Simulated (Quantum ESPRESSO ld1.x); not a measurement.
Results of a calculation; reference values are marked as such.
The run below uses ld1.x (Quantum ESPRESSO 7.5).

```
 &input
    zed=87.0,
    iswitch=1,
    rel=0,
    dft='SLA-VWN',
    config='[Ar] 3d1 4s0 4p0',
    prefix='ld1',
    max_out_wfc=37,
    file_charge='ld1.rho',
 /
```

Command: `OMP_NUM_THREADS=1 ld1.x < ld1.in > ld1.out`

It prints (banner and zero overlaps left out):

```
     Program LD1 v.7.5 starts

     --------------------------- All-electron run ----------------------------

     atomic number is 87.00
     dft =SLA-VWN   lsd =0 sic =0 latt =0  beta=0.20 tr2=1.0E-14
     Exchange-correlation= SLA-VWN
                           (   1   2   0   0   0   0   0)
     mesh =2009 r(mesh) =  99.29467 a.u. xmin = -7.00 dx = 0.00800
     1 Ry =  13.60569312 eV

     n l     nl                  e(Ry)          e(Ha)          e(eV)
     1 0     1S 1( 2.00)     -6962.6689     -3481.3345    -94731.9364
     2 0     2S 1( 2.00)     -1507.0023      -753.5011    -20503.8103
     2 1     2P 1( 6.00)     -1472.3290      -736.1645    -20032.0563
     3 0     3S 1( 2.00)      -608.1810      -304.0905     -8274.7240
     3 1     3P 1( 6.00)      -594.1945      -297.0972     -8084.4273
     3 2     3D 1( 1.00)      -571.7442      -285.8721     -7778.9756
     4 0     4S 1( 0.00)      -325.7250      -162.8625     -4431.7150
     4 1     4P 1( 0.00)      -319.4747      -159.7374     -4346.6754

     final scf error:  4.1E-15 reached in  30 iterations

     Etot =  -34545.928335 Ry,  -17272.964168 Ha, -470021.299579 eV

     Ekin =   34541.883695 Ry,   17270.941847 Ha,  469966.269441 eV
     Encl =  -72254.118992 Ry,  -36127.059496 Ha, -983067.369881 eV
     Eh   =    3543.833094 Ry,    1771.916547 Ha,   48216.305561 eV
     Exc  =    -377.526132 Ry,    -188.763066 Ha,   -5136.504700 eV

     normalization and overlap integrals

     s(1S/1S) =  1.000000  <r> =   0.0174  <r2> =    0.0004  r(max) =   0.0116
     s(2S/2S) =  1.000000  <r> =   0.0723  <r2> =    0.0061  r(max) =   0.0622
     s(2P/2P) =  1.000000  <r> =   0.0610  <r2> =    0.0045  r(max) =   0.0481
     s(3S/3S) =  1.000000  <r> =   0.1710  <r2> =    0.0332  r(max) =   0.1624
     s(3P/3P) =  1.000000  <r> =   0.1611  <r2> =    0.0299  r(max) =   0.1523
     s(3D/3D) =  1.000000  <r> =   0.1382  <r2> =    0.0220  r(max) =   0.1170
     s(4S/4S) =  1.000000  <r> =   0.3151  <r2> =    0.1116  r(max) =   0.3179
     s(4P/4P) =  1.000000  <r> =   0.3071  <r2> =    0.1068  r(max) =   0.3104

     ------------------------ End of All-electron run ------------------------
```

Run on one thread of a shared host, so times are rough (Intel(R) Xeon(R) Processor @ 2.60GHz): 0.6 s of CPU time, 0.79 s wall, 30 iterations on 2009 mesh points.
